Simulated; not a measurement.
Results of a calculation; reference values are marked as such.
U LVII, configuration [Ar] 3d9.75 4s2 4p6 4f0.25 (fractional occupations, a model configuration).

Code: a radial shooting solver on a logarithmic mesh with Libxc functionals. Model: scalar-relativistic Kohn-Sham, BLYP, spin-polarised, spherical densities, point nucleus; open shells are filled with parallel spins first (spin-orbit coupling, left out, can overturn this in heavy ions).

Energy parts (eV):
| part | energy |
|---|---|
| total | -693809.79 |
| kinetic | 828687.92 |
| electron-nucleus | -1637181.54 |
| Hartree | 124082.27 |
| exchange-correlation | -9398.44 |

Orbitals (lengths in bohr, moments of r in powers of bohr):
orbital  occ.  eigenvalue (eV)  <1/r>      <r^2>
1s up       1        -119292.4  123.1  0.0002612
1s down     1        -119292.3  123.1  0.0002612
2s up       1        -24871.95  29.01   0.003895
2s down     1        -24870.73  29.02   0.003894
2p up       3        -21187.62  24.18   0.003484
2p down     3        -21186.57  24.18   0.003484
3s up       1        -8504.271  10.86    0.02429
3s down     1        -8502.197  10.86    0.02429
3p up       3        -7472.125  9.506    0.02579
3p down     3        -7470.069  9.506    0.02579
3d up       5        -6616.134  8.819    0.02118
3d down  4.75        -6613.909  8.819    0.02118
4s up       1        -4040.547  5.253    0.09523
4s down     1        -4039.185  5.252    0.09526
4p up       3        -3657.973  4.740     0.1047
4p down     3        -3656.704  4.739     0.1048
4f up    0.25        -3024.306  4.163    0.08456
4f down     0        -3022.700  4.162    0.08462

The highest occupied level is 4f up at -3024.3 eV. Spin moment in Bohr magnetons: 0.5. The density falls to 0.001 e/bohr^3 at r = 0.80 bohr. Summed over all electrons, <r^2> = 1.279 bohr^2, which gives a Langevin (diamagnetic) susceptibility term of -1.01 x 10^-6 cm^3/mol.

Cost: the calculation behind this took 0.22 s of wall time on one thread (processor not recorded).
